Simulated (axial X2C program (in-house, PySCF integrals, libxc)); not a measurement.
**RaSi⁺: cheaper levels and CCSD(T), two-component**

Calculated with an axial X2C code built on PySCF integrals. Two-component (2c) means X2C with spin–orbit coupling and atomic mean-field two-electron Coulomb and Gaunt terms. Basis: Ra dyall-cv3z [15s17p11d7f1g], Si dyall-v3z [8s7p2d1f] (cores contracted in-house); Gaussian nuclei, density fitting, unrestricted open shells. Masses: Ra 226.025 u, Si 27.977 u.

State: Ω = 3/2 (⟨Sz⟩ = 1.50, ⟨Lz⟩ = 0.00 at HF); fragments Ra+ + Si.

| level | Re (Å) | ωe (cm⁻¹) | De (eV) |
| --- | --- | --- | --- |
| PBE0 | 3.002 | 241.9 | 1.66 |
| HF | 3.090 | 235.7 | 0.909 |
| MP2 | 3.023 | 245.2 | 1.37 |
| CCSD | 3.037 | 241.3 | 1.28 |
| LDA | 2.982 | 237.9 | 1.90 |

Correlated methods: 13 electrons correlated (number of frozen shells: Ra 5 s, 4 p, 3 d, 1 f; Si 2 s, 1 p), 273 virtual spin orbitals or spinors in MP2, 90 natural virtuals in coupled cluster.

CCSD(T), same Hamiltonian and basis:

Re = 3.035 Å, ωe = 240.9 cm⁻¹, De = 1.33 eV; T1 = 0.013 (Lee–Taylor normalisation).

Task: Give the differences from CCSD(T) in the columns below.

Result: 

```
level  ΔRe (Å)  Δωe (cm⁻¹)  ΔDe (eV)
 PBE0   -0.033         1.0      0.33
   HF    0.055        -5.2     -0.42
  MP2   -0.012         4.3      0.04
 CCSD    0.002         0.4     -0.05
  LDA   -0.053        -3.0      0.57
```

Occupations by symmetry block were frozen at the best pattern of an incomplete PBE0 search. Dissociation energies refer to the lowest single-determinant-based atoms at the same level and basis. Density functionals use the spin component along the axis (collinear). Coupled cluster ran in a truncated set of natural virtual spinors; the MP2 energy of the rest was added. (T) has no such correction and the atoms are truncated less, which lowers De at CCSD(T) by a hundredth of an eV or more. The 2c atoms are single determinants rather than J levels; their spin–orbit lowering is only partly caught, and De is too large by that part. This holds for PBE0, MP2, CCSD, LDA, CCSD(T). Other states lie close and PBE0, whose exact exchange favours high spin, may order them wrongly; the determinant shown need not be the ground state. The nearest other 2c determinant of the search, Ω = 1/2, lies 0.48 eV up at the distance of the search. The functionals have no current-density term, which raises determinants with orbital currents, atoms included. With several unpaired electrons one determinant need not be a pure state. Some points did not converge and are left out. This is the top spin component of a Σ state; components of lower Ω are not single determinants and can lie lower. The stretched end of a curve changes character and is left out.

Timing: 5 timed runs behind this (inputs of 2 atoms) needed 4.5 to 72 s of wall time each (median 17 s), on one thread of Arm Neoverse V1. The hosts were shared, so the times are rough.
